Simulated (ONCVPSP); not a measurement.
## Scattering properties, ONCV potential for Nb (Z = 41)

ONCVPSP 4.0.1 input, shortened (lines: element, Z, core and valence counts, functional; n l f; lmax; l rc ep ncon nbas qcut; lloc lpopt rc5 dvloc0; l nproj debl; icmod fcfact rcfact), PBE, scalar-relativistic:

```
  Nb 41.00    6    4        4      upf
    1    0    2.00
    2    0    2.00
    2    1    6.00
    3    0    2.00
    3    1    6.00
    3    2   10.00
    4    0    2.00
    4    1    6.00
    4    2    4.00
    5    0    1.00
    3
    0    1.80    0.00    4    7    5.10
    1    1.65    0.00    4    8   10.10
    2    1.90    0.00    3    6    5.10
    3    1.85    0.13    5    9    6.90
    4    5    1.60    1.00
    0    3    1.60
    1    2    0.50
    2    2    1.40
    3    3    0.90
    2    0.35    1.00
```

In the p channel the program set the typed energies aside and used -1.269, 0.250 Ha.

The phase is arctan(r·R′/R) of the radial function R(r), unwrapped; energies in Ha, scanned from -4 to 5 Ha. A pole is an energy at which the radial function vanishes at the test radius. The pseudo phase is shifted by a multiple of π to meet the all-electron one at the reference energy, and phase errors are pseudo minus all-electron; the curves can meet again beyond the range given. Levels narrower than the energy grid can be missing from the lists of poles.

**Question.** For each channel, where are the poles, and over which energies does the pseudopotential scatter like the atom?

**Answer.**

| channel | radius (bohr) | reference energy (Ha) | poles, all-electron | poles, pseudo | unbroken range about the reference energy with phases within 0.05 rad | phase error 1 Ha above the reference energy (rad) |
| --- | --- | --- | --- | --- | --- | --- |
| s | 1.83 | -0.15 | -1.71 | -1.71 | the whole range | +0.000 |
| p | 1.68 | -1.27 | -0.23 | -0.23 | the whole range | -0.000 |
| d | 1.93 | -0.11 | 0.96 | 0.96 | the whole range | -0.000 |
| f | 1.88 | 0.13 | 2.81 | 2.81 | the whole range | +0.000 |

Phases in the d channel:

```json
{"E (Ha)": "-3.98", "all-electron": "1.334", "pseudo": "1.334"}
{"E (Ha)": "-3.50", "all-electron": "1.312", "pseudo": "1.312"}
{"E (Ha)": "-3.02", "all-electron": "1.283", "pseudo": "1.282"}
{"E (Ha)": "-2.54", "all-electron": "1.242", "pseudo": "1.242"}
{"E (Ha)": "-2.06", "all-electron": "1.179", "pseudo": "1.179"}
{"E (Ha)": "-1.58", "all-electron": "1.071", "pseudo": "1.071"}
{"E (Ha)": "-1.10", "all-electron": "0.833", "pseudo": "0.832"}
{"E (Ha)": "-0.62", "all-electron": "0.114", "pseudo": "0.114"}
{"E (Ha)": "-0.14", "all-electron": "-0.961", "pseudo": "-0.961"}
{"E (Ha)": "0.34", "all-electron": "-1.365", "pseudo": "-1.365"}
{"E (Ha)": "0.82", "all-electron": "-1.536", "pseudo": "-1.536"}
{"E (Ha)": "1.30", "all-electron": "-1.647", "pseudo": "-1.647"}
{"E (Ha)": "1.78", "all-electron": "-1.752", "pseudo": "-1.752"}
{"E (Ha)": "2.26", "all-electron": "-1.893", "pseudo": "-1.893"}
{"E (Ha)": "2.74", "all-electron": "-2.175", "pseudo": "-2.178"}
{"E (Ha)": "3.22", "all-electron": "-2.993", "pseudo": "-3.006"}
{"E (Ha)": "3.70", "all-electron": "-3.987", "pseudo": "-3.998"}
{"E (Ha)": "4.18", "all-electron": "-4.336", "pseudo": "-4.342"}
{"E (Ha)": "4.66", "all-electron": "-4.480", "pseudo": "-4.484"}
```

Run time: the ONCVPSP run behind this took 5.7 s of wall time on one thread (processor not recorded).
